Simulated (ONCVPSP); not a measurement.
## Pseudopotential generation for Pr (Z = 59): ONCV, LDA (Perdew-Wang 92), scalar-relativistic.

```
Element                 : praseodymium
Generator               : ONCVPSP 4.0.1
Type                    : optimised norm-conserving Vanderbilt (ONCV)
Functional              : LDA (Perdew-Wang 92)
Relativity              : scalar-relativistic
Frozen core             : [Kr] 4d10
Valence charge          : 13
Reference configuration : 4f3 5s2 5p6 6s2
Partial waves           : 5s+6s: rc 2.00 bohr, ncon 5, nbas 9, qcut 6 1/bohr, 2 projectors; 5p: rc 1.70 bohr, ncon 5, nbas 8, qcut 4.3 1/bohr, 3 projectors, debl 3.6 Ha; d scattering state at 0.02 Ha: rc 1.85 bohr, ncon 5, nbas 9, qcut 6.1 1/bohr, 1 projector; 4f: rc 1.45 bohr, ncon 4, nbas 8, qcut 14.2 1/bohr, 2 projectors, debl 3.9 Ha
Local potential         : polynomial inside 1.30 bohr (lpopt 5, dvloc0 -1 Ha)
Core correction         : Teter function, fcfact 1.75, rcfact 1.2
```

All-electron outer shells of the reference configuration (LDA (PZ), scalar-relativistic, ld1.x):

| shell | level (eV) | outermost node (bohr) | outermost maximum (bohr) |
| --- | --- | --- | --- |
| 5s | -39.13 | 0.74 | 1.35 |
| 5p | -21.54 | 0.79 | 1.53 |
| 6s | -3.59 | 1.81 | 3.80 |
| 4f | -1.43 | – | 0.69 |

**Question.** Does the generator finish with these settings?

**Answer.** No. ONCVPSP 4.0.1 stopped with "ERROR pspot: first pseudo wave function has node, program will stop": the optimised pseudo-wave of the first projector has a node, so the radial equation cannot be inverted for a potential. It happened in the s channel.

Run time: the ONCVPSP run behind this lasted 0.35 s of wall time on one thread (processor not recorded).
